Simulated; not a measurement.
Reaction (ligand exchange at the Si–C bond): `O[SiH2]C#C[SiH2]F` + CH₃NH₂ → `CN[SiH2]F` + `C#C[SiH2]O`

Isolated molecules relaxed with PBE0-D4/def2-TZVP; ΔE leaves out vibrations. CCSD(T)/CBS adds triple-zeta CCSD(T) − MP2 to the extrapolated MP2 energy (def2 sets, frozen cores). Functionals use def2-TZVPP. B3LYP here is the variant with VWN-RPA as its local correlation; programs differ in this. HSE06 is defined as in plane-wave codes. Each species was taken in one conformer, which may not be the lowest.

| level | ΔE (kcal/mol) | difference from CCSD(T)/CBS |
| --- | --- | --- |
| LDA (SPW92) | -9.7 | -1.2 |
| PBE-D4 | -7.2 | 1.3 |
| revPBE-D4 | -7.1 | 1.4 |
| r2SCAN-D4 | -7.7 | 0.8 |
| PBE0-D4 | -7.7 | 0.8 |
| HSE06-D4 | -7.6 | 0.9 |
| BHLYP-D4 | -8.9 | -0.4 |
| CAM-B3LYP-D4 | -9.4 | -0.9 |
| ωB97X-V | -8.9 | -0.4 |
| ωB97M-V | -9.2 | -0.7 |
| B2PLYP | -8.1 | 0.4 |
| PBE-QIDH | -8.2 | 0.3 |
| PBE | -6.9 | 1.6 |
| revPBE | -5.9 | 2.6 |
| BLYP | -7.1 | 1.4 |
| r2SCAN | -7.7 | 0.8 |
| PBE0 | -7.5 | 1.0 |
| B3LYP | -7.8 | 0.7 |
| r2SCANh | -8.0 | 0.5 |
| r2SCAN0 | -8.3 | 0.2 |
| HSE06 | -7.5 | 1.0 |
| BHLYP | -8.6 | -0.1 |
| CAM-B3LYP | -9.2 | -0.7 |
| LC-ωPBE | -9.3 | -0.8 |
| RPA@PBE/def2-TZVPP | -7.5 | 1.0 |
| HF/def2-SVP | -8.2 | 0.3 |
| MP2/def2-SVP | -8.3 | 0.2 |
| CCSD/def2-SVP | -8.5 | 0.0 |
| CCSD(T)/def2-SVP | -8.2 | 0.3 |
| HF/def2-TZVPP | -8.4 | 0.1 |
| MP2/def2-TZVPP | -8.3 | 0.2 |
| SCS-MP2/def2-TZVPP | -8.0 | 0.5 |
| CCSD/def2-TZVPP | -8.5 | 0.0 |
| CCSD(T)/def2-TZVPP | -8.2 | 0.3 |
| HF/def2-QZVPP | -8.5 | 0.0 |
| MP2/def2-QZVPP | -8.4 | 0.1 |
| SCS-MP2/def2-QZVPP | -8.2 | 0.3 |
| HF/CBS(def2) | -8.5 | 0.0 |
| MP2/CBS(def2) | -8.5 | 0.0 |
| CCSD/CBS(def2) | -8.7 | -0.2 |
| CCSD(T)/CBS | -8.5 | 0 |

Largest T1 diagnostic among the species: 0.012.

From BLYP to BHLYP (50 % exact exchange), in def2-TZVPP and without D4, ΔE moves by −1.5 kcal/mol. Leaving LDA and LC-ωPBE aside and taking each functional with its dispersion term where it has one, the values spread over 2.4 kcal/mol, from CAM-B3LYP-D4 to revPBE-D4. LDA lies −2.7 kcal/mol from PBE without D4.

CCSD(T)/CBS has its own doubt, a few kJ/mol and more with outer-core shells, so smaller differences from it don't rank the levels.

Wall times of runs on species here (7 to 11 atoms): revPBE-D4/def2-TZVPP single point (4 runs), 0.85 to 2.6 s each; PBE0-D4/def2-TZVPP single point (4 runs), 1.1 to 3.9 s each; CCSD(T)/def2-SVP single point (4 runs), 0.6 to 8.5 s each; B97M-V/def2-TZVPP single point (4 runs), 3.6 to 10 s each; MP2/def2-QZVPP single point (4 runs), 4.9 to 29 s each; PBE0-D4/def2-TZVP vibrational analysis (4 runs), 25 s to 3.2 min each. They ran on 2 to 4 threads of various AMD EPYC and Arm Neoverse processors (where recorded). Some hosts were shared, so the times are rough. The program was a development build.
